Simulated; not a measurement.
A set of 12 reactions (group exchange), with CCSD(T)/CBS values in kJ/mol:

```csv
reaction,ΔE
`NC[SiH](N)F` + CH₄ → `C[SiH](F)CN` + NH₃,72.5
`C[SiH2][SnH2][CH3]` + `C#CCOCC` → `CC[O][SnH2][CH3]` + `C#CC[SiH2]C`,-81.9
`CC[N](C)[GaH][CH3]` + SiH₄ → `[CH3][GaH][SiH3]` + `CCNC`,44.5
`CCCBN` + `C#C/N=C/O` → `NB/N=C/O` + `C#CCCC`,-108.5
`BC[SiH2]S[SiH3]` + `C=C[SiH](O)O` → `C=C[Si](O)(O)[SiH3]` + `BC[SiH2]S`,72.3
`C=C[SiH](O)I` + `F[SiH3]` → `O[SiH](I)[SiH2]F` + `C=C`,22.1
`[SiH3][Al]([Cl])[SnH3]` + CH₄ → `[CH3][Al]([SiH3])[Cl]` + `[SnH4]`,53.3
`C[SiH](S)CO` + `[OH][AlH][C]#CS` → `C[SiH](S)[AlH][OH]` + `OCC#CS`,90.9
`[NH2][SnH]([F])[Cl]` + `CC` → `C[CH2][SnH]([F])[Cl]` + NH₃,10.1
`C=C/N=C\[SeH]` + `FC(F)F` → `FC(F)(F)[SeH]` + `C=CN=C`,41.5
`CS[SiH](F)S` + SiH₄ → `CS[SiH](F)[SiH3]` + H₂S,70.0
`CB[SiH2]Cl` + SiH₄ → `[SiH3]B[SiH2]Cl` + CH₄,12.7
```

Computed with an electronic-structure code on PBE0-D4/def2-TZVP structures; ΔE is electronic, products minus reactants. CBS: MP2 limit from def2 TZ/QZ plus the TZ coupled-cluster correction, frozen cores. This one scheme is used for every species. Double bonds are as drawn, so ΔE can hold a change between cis and trans. DFT in def2-TZVPP. B3LYP here is the variant with VWN-RPA as its local correlation; programs differ in this. def2 core potentials past Kr. For Ga, I, Se, Sn outer-core shells are correlated without core-valence functions, which leaves a few kJ/mol of doubt a bond. Scalar relativity is left out up to krypton. One conformer a species, not always the lowest. Close contacts that the SMILES don't draw, and that count in the energies: Al···S 2.63 Å in `C[SiH](S)[AlH][OH]`.

(1) Give the mean, mean absolute and largest difference (level minus CCSD(T)/CBS, kJ/mol) for: PBE-D4, r2SCAN-D4, ωB97M-V, B2PLYP, PBE, PBE0, B3LYP, HF/def2-TZVPP, MP2/def2-TZVPP, SCS-MP2/def2-TZVPP, CCSD/def2-TZVPP, HF/def2-QZVPP, SCS-MP2/def2-QZVPP, MP2/CBS(def2). (An estimate is asked.)

The largest T1 diagnostic in the set is 0.015, for `C#C/N=C/O` (customary mark 0.02).

CCSD(T)/CBS is a level of theory with its own doubt, and the functionals carry their triple-zeta basis error, so these figures describe this set and don't rank the functionals.

## Answers

(1) The program gave:
| level | mean | mean absolute | largest |
| --- | --- | --- | --- |
| PBE-D4 | -3.8 | 10.7 | -25.7 |
| r2SCAN-D4 | -0.7 | 4.7 | 11.9 |
| ωB97M-V | 0.1 | 4.6 | -11.4 |
| B2PLYP | 0.6 | 3.5 | 7.5 |
| PBE | -5.0 | 11.7 | -25.8 |
| PBE0 | -4.0 | 9.3 | -25.0 |
| B3LYP | -2.0 | 7.2 | -16.9 |
| HF/def2-TZVPP | 0.4 | 9.4 | -18.0 |
| MP2/def2-TZVPP | 4.3 | 6.0 | 11.7 |
| SCS-MP2/def2-TZVPP | 3.3 | 5.3 | 9.3 |
| CCSD/def2-TZVPP | -0.3 | 2.7 | -7.1 |
| HF/def2-QZVPP | 0.3 | 9.4 | -17.6 |
| SCS-MP2/def2-QZVPP | 3.1 | 5.4 | 8.0 |
| MP2/CBS(def2) | 4.1 | 6.3 | 12.0 |

Wall times of runs on species here (3 to 18 atoms): PBE-D4/def2-TZVPP single point (43 runs), 0.2 to 16 s each on 2 to 4 threads, plus one NVIDIA H100 GPU for 4 of the runs; B97M-V/def2-TZVPP single point (30 runs), 0.55 to 16 s each on 2 to 4 threads, plus one NVIDIA H100 GPU for one of the runs; MP2/def2-QZVPP single point (34 runs), 3.7 to 55 s each on 2 to 4 threads, plus one NVIDIA H100 GPU for 5 of the runs; PBE0-D4/def2-TZVP vibrational analysis (29 runs), 1.7 s to 5.2 min each on 2 to 4 threads. They ran on various AMD EPYC, Arm Neoverse and Intel Xeon processors (where recorded). Some hosts and some GPUs were shared, so the times are rough. The program was a development build.
